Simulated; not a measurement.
Species: the californium ion Cf46+. Configuration: [Kr] 4d10 4f6. Method: scalar-relativistic Kohn-Sham, r2SCAN, spin-unpolarised, spherical densities, finite nucleus; meta-GGA in the generalised Kohn-Sham scheme; Fermi nuclear charge, rms radius 5.84 fm (estimated from 0.836 A^(1/3) + 0.57 fm); computed with a radial shooting solver on a logarithmic mesh with Libxc functionals.

Unscreened Slater integrals over Kohn-Sham orbitals (eV). Empty in this configuration: 5s.

integral,value
"F0(4f,4f)",87.730
"F2(4f,4f)",46.950
"F4(4f,4f)",30.766
"F6(4f,4f)",22.554
"F0(4f,4d)",83.430
"F2(4f,4d)",41.591
"F4(4f,4d)",27.012
"G1(4f,4d)",42.372
"G3(4f,4d)",29.357
"G5(4f,4d)",21.608
"F0(4f,4p)",83.831
"F2(4f,4p)",42.358
"G2(4f,4p)",33.568
"G4(4f,4p)",24.673
"F0(4f,4s)",87.024
"G3(4f,4s)",31.291
"F0(4f,5s)",58.312
"G3(4f,5s)",6.3147
"F0(4d,4d)",81.116
"F2(4d,4d)",41.357
"F4(4d,4d)",28.138
"F0(4d,4p)",81.382
"F2(4d,4p)",41.701
"G1(4d,4p)",52.077
"G3(4d,4p)",33.283
"F0(4d,4s)",84.014
"G2(4d,4s)",41.847
"F0(4d,5s)",57.503
"G2(4d,5s)",7.0080
"F0(4p,4p)",81.869
"F2(4p,4p)",42.601
"F0(4p,4s)",84.482
"G1(4p,4s)",56.252
"F0(4p,5s)",57.630
"G1(4p,5s)",6.0428
"F0(4s,4s)",87.502
"F0(4s,5s)",58.460
"G0(4s,5s)",4.3301
"F0(5s,5s)",48.675

Derived for the open shells (J is the average intra-shell exchange parameter used in DFT+U). 4f: F4/F2 = 0.655, F6/F2 = 0.480, J = (286 F2 + 195 F4 + 250 F6)/6435 = 3.895 eV.

Timing: the calculation behind this took 0.11 s on one thread (processor not recorded).
